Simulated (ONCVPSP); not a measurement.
**Building the ONCV potential for Sc (PBE, non-relativistic).**

| Property | Result |
| --- | --- |
| Element | Sc (Z = 21) |
| Generator | ONCVPSP 4.0.1 |
| Type | optimised norm-conserving Vanderbilt (ONCV) |
| Functional | PBE |
| Relativity | non-relativistic |
| Frozen core | [Ar] |
| Valence charge | 3 |
| Reference configuration | 3d1 4s1.5 4p0.5 |
| Partial waves | 4s: rc 2.40 bohr, ncon 5, nbas 9, qcut 3.2 1/bohr, 1 projector; 4p: rc 3.20 bohr, ncon 4, nbas 7, qcut 2.3 1/bohr, 2 projectors, debl 3.2 Ha; 3d: rc 1.60 bohr, ncon 5, nbas 9, qcut 9.4 1/bohr, 3 projectors, debl 3.4 Ha |
| Local potential | polynomial inside 1.15 bohr (lpopt 3, dvloc0 0 Ha) |
| Core correction | none |

All-electron outer shells of the reference configuration (PBE, non-relativistic, ld1.x):

| shell | level (eV) | outermost node (bohr) | outermost maximum (bohr) |
| --- | --- | --- | --- |
| 3s | -55.07 | 0.43 | 0.93 |
| 3p | -34.25 | 0.39 | 0.97 |
| 4s | -4.50 | 1.33 | 3.10 |
| 3d | -3.94 | – | 1.08 |
| 4p | -1.77 | 1.49 | 3.98 |

(1) Does this generation succeed?

Results:

(1) No. ONCVPSP 4.0.1 stopped with "optimize: ERROR ps0norm > uunorm, code will stop": the continuity conditions at rc already need more norm inside rc than the all-electron wave has, so norm conservation cannot be met. It happened in the s channel.

The ONCVPSP run behind this lasted 0.31 s of wall time on one thread (processor not recorded).
